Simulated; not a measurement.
Dispersion coefficients C6 (hartree bohr^6) between ground-configuration atoms and ions, from the Casimir-Polder integral (3/pi) of alpha_A(iw) alpha_B(iw). Calculated with a radial shooting solver on a logarithmic mesh with Libxc functionals: scalar-relativistic Kohn-Sham, LB94 model potential, spin-polarised, spherical densities, finite nucleus; open shells are filled with parallel spins first (spin-orbit coupling, left out, can overturn this in heavy ions); Fermi nuclear charge, rms radius of each element as measured or else 0.836 A^(1/3) + 0.57 fm. Response by self-consistent Sternheimer equations with the Hartree and adiabatic LDA kernel, the relativistic mass of each level held fixed and spin-orbit coupling left out. For heavy and open-shell atoms this level of theory can miss by tens of per cent.

| C6 | Cm | Ni+ | Ti | Tl3+ | In |
|---|---|---|---|---|---|
| Cm | 1320 |  |  |  |  |
| Ni+ | 149.8 | 22.30 |  |  |  |
| Ti | 1040 | 110.5 | 829.7 |  |  |
| Tl3+ | 148.4 | 25.35 | 105.1 | 30.82 |  |
| In | 782.3 | 92.53 | 610.4 | 93.35 | 467.2 |

Static polarisabilities (bohr^3): Cm ([Rn] 5f7 6d1 7s2) 93.92, Ni+ ([Ar] 3d9) 6.576, Ti ([Ar] 3d2 4s2) 80.78, Tl3+ ([Xe] 4f14 5d10) 5.243, In ([Kr] 4d10 5s2 5p1) 50.82. The combination rule 2 Ca Cb / ((alpha_b/alpha_a) Ca + (alpha_a/alpha_b) Cb) gives 83.00 for Tl3+-In, against 93.35 from the integral.

Run times: 5 timed runs behind this needed 0.56 to 5.2 s of wall time each (median 1.1 s), on one thread (processor not recorded).
